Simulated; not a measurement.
Computed order of ionisation of radium. At each step one electron was removed from each of the four highest sub-shells of the ion before, moves of one valence electron (up to charge 6) and the configuration listed by NIST were tried, and the lowest configuration was kept. Calculated with a radial shooting solver on a logarithmic mesh with Libxc functionals: Dirac Kohn-Sham, relativistic LDA (MacDonald-Vosko exchange, VWN5 correlation), spin-unpolarised, spherical densities, finite nucleus; Fermi nuclear charge, rms radius of each element as measured or else 0.836 A^(1/3) + 0.57 fm. Sub-shells are occupied by j as written (lower j first in brackets).

species,lowest configuration found,NIST configuration,margin to the next tried (eV),IE (eV),NIST IE (eV),kind
Ra,[Rn] 7s2,same,1.842,5.620,5.278,exp.
Ra+,[Rn] 7s1,same,1.452,10.309,10.147,exp.
Ra2+,[Rn],same,15.192,32.294,31,theory
Ra3+,"[Hg] 6p(1/2: 2, 3/2: 3)",same,6.280,42.686,41,theory
Ra4+,"[Hg] 6p(1/2: 2, 3/2: 2)",same,6.738,53.561,53,theory
Ra5+,"[Hg] 6p(1/2: 2, 3/2: 1)",same,7.216,64.848,64,theory
Ra6+,"[Hg] 6p(1/2: 2, 3/2: 0)",same,7.718,84.731,82,theory
Ra7+,"[Hg] 6p(1/2: 1, 3/2: 0)",same,16.284,97.801,97,theory
Ra8+,[Hg],same,16.823,128.52,124,theory
Ra9+,[Xe] 4f14 5d10 6s1,same,42.966,143.19,140,theory
Ra10+,[Xe] 4f14 5d10,same,45.482,206.24,205,theory
Ra11+,"[Xe] 4f14 5d(3/2: 4, 5/2: 5)",same,6.208,228.92,227,theory
Ra12+,"[Xe] 4f14 5d(3/2: 4, 5/2: 4)",same,6.438,252.12,250,theory
Ra13+,"[Xe] 4f14 5d(3/2: 4, 5/2: 3)",same,6.671,275.82,274,theory

Reference values: NIST Atomic Spectra Database (exp. = measured, semi-emp. = semi-empirical, theory = theoretical value adopted there). Spin polarisation and multiplet splitting are left out, so open shells lie too high by an amount that depends on their filling.

Beside tabulated values, note that spin-unpolarised runs miss the spin-polarisation part of the exchange energy of open shells.

Timing: 15 timed runs behind this needed 0.2 to 5.2 s of wall time each (median 0.21 s), on one thread (processor not recorded).
